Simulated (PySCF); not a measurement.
# SiGeH6O

SiGeH6O is a small molecule, neutral, singlet. The structure, one conformer, was relaxed in the gas phase by PBE0-D3(BJ)/def2-SVP. No frequency run checks that it is a minimum.

SMILES: [SiH3][O][GeH3]

Coordinates in Å:
```
Ge1     0.220    0.770   -1.384
O2      0.162    0.503    0.372
Si3    -0.146   -0.757    1.401
H4      1.699    0.854   -1.797
H5     -0.481   -0.409   -2.090
H6     -0.512    2.093   -1.653
H7      0.263   -2.063    0.789
H8     -1.603   -0.834    1.730
H9      0.623   -0.548    2.661
```

Shieldings: GIAO PBE0/pcSseg-2. Shifts are against computed references at the same level: H TMS (σ 31.24 ppm), Si TMS (σ 341.3 ppm). Core levels by delta-SCF with SCAN, pcX-2 on the ionised atom and pcseg-1 elsewhere, spin-free X2C (2p3/2 is the spin-free 2p value less a third of a first-order spin-orbit splitting); from the vacuum level, for chosen atoms.

Give the shieldings and core levels atom by atom.


```
   atoms    bonded to  σ (ppm)  δ (ppm)  core level (eV)
     Ge1    1 O + 3 H   1414.3        -                -
      O2  1 Ge + 1 Si    347.3        -        1s 537.45
     Si3    1 O + 3 H    376.9    -35.7     2p3/2 107.34
H4 H5 H6         1 Ge    26.10     5.15                -
H7 H8 H9         1 Si    26.15     5.09                -
```

Values are those of this one static structure, with the three H of a rotating XH3 group averaged; atoms that internal rotation interchanges would show their mean in an NMR spectrum.

By CAM-B3LYP/def2-SVPD (TDDFT singlets, Tamm-Dancoff triplets, ionisation by delta-SCF), where does absorption start, and what does vertical ionisation take?

The first singlet with intensity lies at 7.20 eV (f 0.003); what lies below it is dark. The lowest singlet lies at 6.84 eV (f 0.000), the strongest of the first 6 at 7.85 eV (f 0.085), the lowest triplet at 6.48 eV; vertical ionisation takes 10.63 eV.

Shieldings and excitations lack spin-orbit coupling, which matters at and next to atoms heavier than Zn.

Cost: 3 timed runs behind this (inputs of 9 atoms) took 19 to 58 s of wall time each, on one thread of Arm Neoverse N1. Of these: PBE0/pcSseg-2 NMR shielding, 50 s; TDDFT CAM-B3LYP/def2-SVPD, 58 s. This isn't a like-for-like benchmark. The hosts were shared with other jobs, which can slow a run.
